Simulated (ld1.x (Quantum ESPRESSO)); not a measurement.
## How hard is this Ac (Z = 89) TM potential?

```
Element                 : Ac
Generator               : ld1.x (Quantum ESPRESSO) 7.5
Type                    : norm-conserving Troullier–Martins (Kleinman–Bylander form)
Functional              : PBE
Relativity              : fully relativistic
Frozen core             : [Xe] 4f14 5d10 6s2
Valence charge          : 9
Reference configuration : 6p6 6d1 7s2 7p0
Partial waves           : 7s (bound): rc 2.90 bohr; 6p (bound): rc 3.12 bohr; 5f channel at 0.35 Ry: rc 2.40 bohr; 6d (bound): rc 3.10 bohr
Local potential         : the d channel
Core correction         : none
```

Open shells are filled in proportion to 2j + 1 (rel_dist='average').

The pseudo-atom Hamiltonian at the reference potential is diagonalised in spherical Bessel functions j_l(qr) that vanish at 20 bohr, with q² up to the cutoff. All-electron valence levels (Ry): 7s -0.2902, 6p1/2 -1.8428, 7p1/2 -0.1150, 6p3/2 -1.3502, 7p3/2 -0.0787, 6d3/2 -0.1821, 6d5/2 -0.1544.

How do the lowest levels (Ry) of each channel move with the cutoff, and are there ghosts?

| cutoff (Ry) | s #1 | s #2 | p1/2 #1 | p1/2 #2 | p1/2 #3 | p3/2 #1 | p3/2 #2 | p3/2 #3 | f5/2 #1 | f5/2 #2 | f7/2 #1 | d3/2 #1 | d3/2 #2 | d5/2 #1 | d5/2 #2 | Σ f·Δε (mRy) |
| --- | --- | --- | --- | --- | --- | --- | --- | --- | --- | --- | --- | --- | --- | --- | --- | --- |
| 8 | -0.4150 | -0.2872 | -1.8334 | -0.1160 | 0.0395 | -1.3485 | -0.0817 | 0.0505 | 0.0876 | 0.1890 | 0.0875 | -0.1643 | 0.0450 | -0.1643 | 0.0450 | 32.1 |
| 10 | -0.4201 | -0.2888 | -1.8416 | -0.1177 | 0.0390 | -1.3486 | -0.0819 | 0.0504 | 0.0876 | 0.1888 | 0.0875 | -0.1647 | 0.0449 | -0.1647 | 0.0449 | 11.7 |
| 12 | -0.4208 | -0.2889 | -1.8424 | -0.1179 | 0.0389 | -1.3493 | -0.0819 | 0.0504 | 0.0875 | 0.1887 | 0.0875 | -0.1647 | 0.0449 | -0.1647 | 0.0449 | 7.1 |
| 15 | -0.4233 | -0.2893 | -1.8425 | -0.1179 | 0.0389 | -1.3501 | -0.0820 | 0.0504 | 0.0875 | 0.1886 | 0.0874 | -0.1648 | 0.0449 | -0.1648 | 0.0449 | 2.7 |
| 18 | -0.4250 | -0.2896 | -1.8427 | -0.1180 | 0.0389 | -1.3502 | -0.0820 | 0.0504 | 0.0875 | 0.1885 | 0.0874 | -0.1648 | 0.0449 | -0.1648 | 0.0449 | 1.4 |
| 21 | -0.4250 | -0.2897 | -1.8428 | -0.1180 | 0.0389 | -1.3502 | -0.0820 | 0.0504 | 0.0875 | 0.1883 | 0.0873 | -0.1648 | 0.0449 | -0.1648 | 0.0449 | 1.2 |
| 25 | -0.4255 | -0.2898 | -1.8428 | -0.1180 | 0.0389 | -1.3502 | -0.0820 | 0.0504 | 0.0874 | 0.1878 | 0.0871 | -0.1648 | 0.0449 | -0.1648 | 0.0449 | 0.7 |
| 30 | -0.4261 | -0.2900 | -1.8428 | -0.1180 | 0.0389 | -1.3502 | -0.0820 | 0.0504 | 0.0873 | 0.1868 | 0.0863 | -0.1648 | 0.0449 | -0.1648 | 0.0449 | 0.4 |
| 35 | -0.4261 | -0.2900 | -1.8428 | -0.1180 | 0.0389 | -1.3502 | -0.0820 | 0.0504 | 0.0871 | 0.1843 | 0.0830 | -0.1648 | 0.0449 | -0.1648 | 0.0449 | 0.3 |
| 400 | -0.4265 | -0.2902 | -1.8428 | -0.1180 | 0.0389 | -1.3502 | -0.0820 | 0.0504 | -0.0026 | 0.0906 | 0.0269 | -0.1648 | 0.0449 | -0.1648 | 0.0449 | 0.0 |

Result: ghost state, extra bound levels that the all-electron valence spectrum of the same l lacks: s at -5.8 eV (a true bound ghost makes a file unfit for plane-wave use); 10 mRy is reached at 12 Ry and 1 mRy at 25 Ry.

Time and hardware: the run behind this took 3.1 s of wall time on one thread (processor not recorded).
